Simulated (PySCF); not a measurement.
Molecule: `N#CC[C@@H](OCC)F`, C5H8FNO.

Bonds (- single, = double, # triple, : aromatic): C1-C2, C2-O3, O3-C4, C4-F5, C4-C6, C6-C7, C7#N8. C1 carries H9, H10, H11; C2 carries H12, H13; C4 carries H14; C6 carries H15, H16. Stereochemistry as in CCO[C@@H](F)CC#N. H13, H16 are pro-R; H12, H15 are pro-S.

Frames of a GFN2-xTB Langevin trajectory at 400 K; GIAO PBE0/pcSseg-1 shieldings in PySCF, gas phase, non-relativistic; equivalent atoms averaged within each frame.

δ = σ(ref) − σ, references computed at the same level: $^{13}$C (σref 186.93), $^{1}$H (σref 31.72) against TMS; $^{17}$O (σref 336.08) vs H2O; CFCl3 for $^{19}$F (σref 170.95); $^{15}$N (σref 267.73) against NH3. The references are static minima.

Q: How do the shifts (ppm) fluctuate along the trajectory?

A: 
```
         time (fs)     C7     C4    C2    C6    C1     O3      F5     N8   H14   H16
               250  120.7  111.9  69.4  33.3  16.4  108.2  -126.3  319.9  5.27  4.61
               425  130.8  113.7  71.7  30.7  18.1  109.0  -124.6  332.6  6.91  3.65
               625  123.0  126.0  74.5  28.3  18.9  145.4   -92.2  304.6  6.55  2.59
               800  120.4  119.4  71.5  33.7  11.0  154.5  -134.7  303.6  6.87  3.20
              1000  121.2  118.3  69.1  27.8  13.2  109.2  -130.5  305.4  6.32  3.53
    mean of frames  123.2  117.8  71.3  30.7  15.5  125.3  -121.6  313.2  6.38  3.52
standard deviation    4.3    5.5   2.2   2.7   3.3   22.8    16.9   12.7  0.67  0.74
```

5 frames give an uncertainty of the mean of about the standard deviation over 2.2 at best, since frames this close in time may not be independent; classical motion lacks zero-point vibration, and the reference would need the same averaging.

Timing: 5 timed runs behind this (PBE0/pcSseg-1 NMR shielding; inputs of 16 atoms) needed 20 to 36 s of wall time each (median 22 s), on one thread of Arm Neoverse V1. The hosts were shared, so the times are rough.
